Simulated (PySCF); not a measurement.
Bonds: In1-S4, In1-S9, S4-C5, S4-In6, In6-S9, S9-C10. In1 carries H2, H3; C5 carries H11, H12, H13; In6 carries H7, H8; C10 carries H14, H15, H16.

Method: shielding tensors at PBE0/pcSseg-1 (def2-TZVP on In) (GIAO), PBE0-D3(BJ)/def2-SVP structure, in PySCF 2.14.0 with density-fitted response routines (scalar relativity only through the core potential, single conformer, averaged over atoms made equivalent by symmetry, fast rotation or ring inversion, isolated molecule).

Referencing at the same level of theory: 13C (184.41 ppm), 1H (31.27 ppm) vs TMS; 33S (495.66 ppm) vs CS2.

| atoms | nucleus | count | δ (ppm) |
| --- | --- | --- | --- |
| C5/C10 | 13C | 2 | 20.7 |
| H2/H3/H7/H8 | 1H | 4 | ? |
| S4/S9 | 33S | 2 | -179 |
| H11/H12/H13/H14/H15/H16 | 1H | 6 | ? |

Task: Fill in the missing shifts.

Result: 
- H2/H3/H7/H8: 5.44 ppm, hydrogen on a In bonded to 2 S
- H11/H12/H13/H14/H15/H16: 2.29 ppm, hydrogen on a carbon bonded to S

In is described by an effective core potential, so it has no shielding of its own here; spin–orbit effects on the atoms bonded to it, which can be large, are absent, and the values of these neighbours are rough. Shifts are as computed, not scaled to solution data. Of 1211 compounds with measured shifts, 218 miss one by over three times the rms of a fit or turn the order of signals round; such compounds aren't used in these exercises.

The PBE0/pcSseg-1 In:def2-TZVP NMR shielding run behind this (16 atoms in its input) took 2.2 min on one thread of AMD EPYC, with a peak memory of 1.3 GiB. The host was shared with other jobs, which can slow a run.
